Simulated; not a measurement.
Correlation energies from several functionals, in hartree. Species: Og [Rn] 5f14 6d10 7s2 7p6; Sb [Kr] 4d10 5s2 5p3; Re2+ [Xe] 4f14 5d5. Method: non-relativistic Kohn-Sham, exchange-only PBE, spin-polarised, spherical densities, point nucleus; computed with a radial shooting solver on a logarithmic mesh with Libxc functionals. Every spin shell is full or empty, so the densities are truly spherical. Functionals are evaluated on that one density, not self-consistently.

PW92: Og -12.883; Sb -4.8310; Re2+ -7.5855
VWN5: Og -12.931; Sb -4.8525; Re2+ -7.6178
PZ: Og -12.904; Sb -4.8279; Re2+ -7.5851
Wigner: Og -6.4035; Sb -2.6477; Re2+ -3.8528
PBE: Og -7.8542; Sb -2.6994; Re2+ -4.4316
PBEsol: Og -8.7193; Sb -3.0555; Re2+ -4.9661
LYP: Og -6.5790; Sb -2.5524; Re2+ -3.9363
P86: Og -8.7810; Sb -3.0627; Re2+ -4.9761
AM05: Og -12.232; Sb -4.5028; Re2+ -7.1440
OP (B88): Og -6.4952; Sb -2.4730; Re2+ -3.8523
TPSS: Og -7.8486; Sb -2.6998; Re2+ -4.4264
revTPSS: Og -7.9033; Sb -2.7334; Re2+ -4.4627
B95: Og -9.8508; Sb -3.2807; Re2+ -5.4918
Tao-Mo: Og -7.7178; Sb -2.6061; Re2+ -4.3281

Run times: 3 timed runs behind this took 0.15 to 0.25 s of wall time each, on one thread (processor not recorded).
